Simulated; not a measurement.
Calculated with an electronic-structure code (gas phase, PBE0-D4/def2-TZVP geometries, no zero-point term in ΔE). CCSD(T)/CBS is the MP2 limit (def2-TZVPP, def2-QZVPP) plus CCSD(T) − MP2 in def2-TZVPP, frozen cores. Functionals use def2-TZVPP. B3LYP here is the variant with VWN-RPA as its local correlation; programs differ in this. For Ti outer-core shells are correlated without core-valence functions, which leaves a few kJ/mol of doubt a bond. Scalar relativity is left out up to krypton. Each species was taken in one conformer, which may not be the lowest.

Reaction (substitution at a C–S bond): `C[S][Ti]([F])([F])[F]` + `[NH2][Al]([Cl])[Cl]` → `C[NH][Al]([Cl])[Cl]` + `[F][Ti]([F])([F])[SH]`

(1) Is it downhill or uphill in electronic energy at CCSD(T)/CBS, and by how much? (Best estimate.)

(2) What do these levels give: PBE-QIDH, r2SCAN, B3LYP, r2SCAN0, BHLYP, CAM-B3LYP, LC-ωPBE, HF/def2-SVP, MP2/def2-SVP, HF/def2-TZVPP, HF/CBS(def2), MP2/CBS(def2)? (Estimate.)

Largest T1 diagnostic among the species: 0.025, so the coupled-cluster value is less sure than usual.

## Answers

(1) Computed: Uphill: ΔE = +36.1 kJ/mol.

(2) The program gave: PBE-QIDH 32.7, r2SCAN 35.2, B3LYP 30.5, r2SCAN0 33.6, BHLYP 28.5, CAM-B3LYP 27.9, LC-ωPBE 29.0, HF/def2-SVP 12.2, MP2/def2-SVP 20.2, HF/def2-TZVPP 23.4, HF/CBS(def2) 23.4, MP2/CBS(def2) 40.9 kJ/mol.

Leaving LDA and LC-ωPBE aside and taking each functional with its dispersion term where it has one, the values, not all of them listed here, spread over 6.6 kJ/mol, from CAM-B3LYP-D4 to r2SCAN-D4. LDA lies −3.8 kJ/mol from PBE without D4. At CCSD(T), def2-SVP lies −19.9 kJ/mol from the extrapolated value and def2-TZVPP −5.6 kJ/mol. In def2-TZVPP, CCSD(T) changes the Hartree–Fock value by +7.1 kJ/mol (the triples alone add +2.7 kJ/mol) and MP2 changes it by +11.9 kJ/mol.

Wall-clock times of runs on species here (6 to 9 atoms): LC-wPBE/def2-TZVPP single point (3 runs), 2.1 to 9.6 s each on 4 threads; B3LYP-D4/def2-TZVPP single point (4 runs), 3.8 to 17 s each on 2 to 4 threads; MP2/def2-QZVPP single point (4 runs), 14 to 51 s each on 2 to 4 threads; CCSD(T)/def2-TZVPP single point (4 runs), 22 s to 5.6 min each on 2 to 4 threads. They ran on various AMD EPYC, Arm Neoverse and Intel Xeon processors (where recorded). Some hosts were shared, and the program was a development build.
